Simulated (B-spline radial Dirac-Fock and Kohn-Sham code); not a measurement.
# The Po atom: differential elastic cross section for electrons at 67.9 eV

The computed values come from a radial finite-basis atomic code: relativistic (Dirac) partial waves in the static field of the Dirac-Fock atom with Furness-McCarthy exchange, without polarisation or absorption potentials. Below a few hundred eV the neglected polarisation potential matters, most of all at small angles.

Input of the calculation (task.json; shells as n, l, electrons):

```json
{"items": [{
  "Z": 84,
  "q": 0,
  "cfg": [[1, 0, 2], [2, 0, 2], [2, 1, 6], [3, 0, 2], [3, 1, 6], [3, 2, 10], [4, 0, 2], [4, 1, 6], [4, 2, 10], [4, 3, 14], [5, 0, 2], [5, 1, 6], [5, 2, 10], [6, 0, 2], [6, 1, 4]],
  "A": 209,
  "rrms": 5.5628,
  "do": "elastic",
  "energies": [[67.9, 0]],
  "theta": [0, 10, 20, 30, 40, 50, 60, 70, 80, 90, 100, 110, 120, 130, 140, 150, 160, 170, 180]
}]}
```

Launch: `python xray2_run.py task.json out`

```
θ (°)  dσ/dΩ (a₀²/sr)  Sherman function
    0            38.5             0.000
   10            25.6            -0.016
   20            9.27            -0.042
   30            4.74            -0.002
   40            3.97             0.092
   50            2.70             0.190
   60            1.57             0.258
   70            1.06             0.132
   80           0.936            -0.142
   90            1.06            -0.280
  100            1.49            -0.206
  110            1.97            -0.100
  120            1.93            -0.030
  130            1.13             0.026
  140           0.231             0.151
  150           0.366            -0.033
  160            1.95            -0.027
  170            4.02            -0.012
  180            4.98             0.000
```

Task: What integrated cross sections go with this distribution?

Result: The total elastic cross section is 29.8 a₀², the first transport cross section 18.2 a₀² and the second, weighted with (3/2) sin²θ, 20.1 a₀². The mean deflection is ⟨1 − cos θ⟩ = 0.613, and 30 % of the collisions scatter beyond 90°.

On this grid of angles the cross section has minima near 80°, 140°, from interference among the few low partial waves with large phase shifts.

Phase shifts modulo π (rad) for κ = −1 to −5: -0.873, -0.303, -0.181, -1.108, 0.739.
